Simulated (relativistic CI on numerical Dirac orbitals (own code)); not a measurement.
# Cf92+: sensitivity of the levels to the model

Base calculation: Dirac-Coulomb-Breit CI, separate exchange-only KLI orbitals for each configuration, QED by a radiative potential, unscaled Slater integrals.

CI space (outside the closed core 1s2): 2s2 2p2, 2s 2p3, 2p4, 2s2 2p 3s, 2s2 2p 3p, 2p3 3s, 2s2 2p 3d, 2p3 3p, 2p3 3d, 2s 2p2 3s, 2s 2p2 3p, 2s 2p2 3d, 2s2 2p 4s, 2s2 2p 4p, 2s2 2p 4d, 2s2 2p 4f, 2s2 3s2, 2s2 3s 3p, 2s2 3s 3d, 2s2 2p 5s, 2s2 3p2, 2s2 2p 5p, 2s2 2p 5d, 2s2 2p 5f, 2s2 2p 5g, 2s2 3p 3d, 2s 2p2 4s, 2s 2p 3s2, 2s2 3d2, 2s 2p2 4p, 2s 2p2 4d, 2s 2p2 4f, 2s 2p 3s 3p, 2s 2p 3s 3d, 2s 2p 3p2, 2s 2p 3p 3d. Levels of other configurations are missing.

Variants: (1) valence Slater integrals scaled by 0.9; (2) one mean potential for all configurations; (3) non-relativistic limit. Shifts of the energy above 2s2 2p2 3P_0, in eV, for the lowest level and the first level of each name with at least 55 % of one term (blank where a level changes its place among those of its configuration and J or its character, or is not in the variant):

| Level | Base | Δ(1) | Δ(2) | Δ(3) |
| --- | --- | --- | --- | --- |
| 2s2 2p2 3P_0 | 0.0 | 0.0 | 0.0 | 0.0 |
| 2s2 2p2 3P_1 | 5482.9 | +4.2 | +0.2 | -5482.9 |
| 2s2 2p2 1D_2 | 5497.9 | +0.7 | +0.2 |  |
| 2s2 2p2 3P_2 | 11046.7 | +3.9 | +0.4 |  |
| 2s2 2p2 1S_0 | 11143.7 | -3.5 | +0.4 | -11030.6 |
| 2s 2p3 3D°_3 | 11476.4 | +6.3 | +0.6 | -11166.2 |
| 2s 2p3 3P°_0 | 11590.8 | 0.0 | +0.6 | -11225.8 |
| 2s 2p3 1D°_2 | 11626.1 | -6.8 | +0.6 |  |
| 2s 2p3 3P°_1 | 11633.5 | -5.8 | +0.6 |  |
| 2p4 3P_2 | 12151.7 | +1.0 | +1.3 | -11431.1 |
| 2p4 1S_0 | 12250.9 | -6.8 | +1.3 |  |
| 2p4 3P_1 | 17678.1 | +4.1 | +1.0 | -16957.5 |
| 2p4 1D_2 | 17693.3 | +0.6 | +1.0 | -16918.5 |
| 2s2 2p 3s 3P°_0 | 20892.8 | +2.6 | -2.1 | -4049.4 |

At this charge energies of transitions that change n are usually good to better than 1 %, and those within a shell (Δn = 0) to a few per cent.

Ionisation energy from the two ground configurations alone: base 36457.6 eV. The NIST ASD value (theoretical) is 36500 eV.

LS names give the leading component of a level, which can be under half, so a name can repeat, a term be missing and a line seem to break the LS rules.

Cost: 4 timed runs behind this took 0.62 to 3.4 s of wall time each, on one thread (processor not recorded).
